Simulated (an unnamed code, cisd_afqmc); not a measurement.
Species: ICl, charge 0, singlet. ICl (SMILES ClI).
B3LYP-D3(BJ)/def2-TZVP minimum from the unnamed code:
```xyz
2

Cl     0.0000     0.0000    -1.7753
I      0.0000     0.0000     0.5694
```
Charge 0, spin multiplicity 1.

Atomisation energy term by term, kcal/mol (programs: unnamed code, cisd_afqmc). Radicals and triplets start from unrestricted determinants; spin-orbit coupling is neglected. Correlated methods leave the cores frozen (noble-gas shells, and filled d and f shells in the p block). Past Kr the def2 sets carry scalar-relativistic core potentials. AFQMC/CISD: phaseless, guided by CISD from CCSD amplitudes; bars are statistical, one sigma. Outlying blocks are dropped, and bars are widened where a walk drifts. Over all cases where full CI ran beside it in this data, AFQMC minus full CI had a median of +0.1 mEh and passed +0.4 mEh in a tenth of the cases. CBS(X,Y): correlation extrapolated as X^-3, Hartree-Fock from the larger set. A bracket is a step between two methods taken in the basis named. Spin-orbit terms, left out, reach several kcal/mol for Br and I, and more for heavier atoms.

| term | basis | kcal/mol |
|---|---|---|
| Hartree-Fock | def2-QZVPP | 19.84 |
| CCSD correlation | CBS(def2-TZVPP,def2-QZVPP) | 31.67 |
| (T) | CBS(def2-TZVPP,def2-QZVPP) | 4.36 |
| CCSDT(Q) - CCSD(T) | def2-TZVPP | 0.18 |
| CCSDTQ - CCSDT(Q) | def2-SVP | -0.02 |
| minus zero-point energy | B3LYP-D3(BJ)/def2-TZVP, harmonic | -0.54 |
| sum: D0 |  | 55.5 |

The step beyond CCSD(T) by other levels: CCSDTQ in def2-SVP 0.27; AFQMC/CISD in def2-SVP 0.30 ± 0.16; CCSDT(Q) in def2-SVP 0.29; AFQMC/CISD in def2-TZVPP 0.12 ± 0.25 kcal/mol.
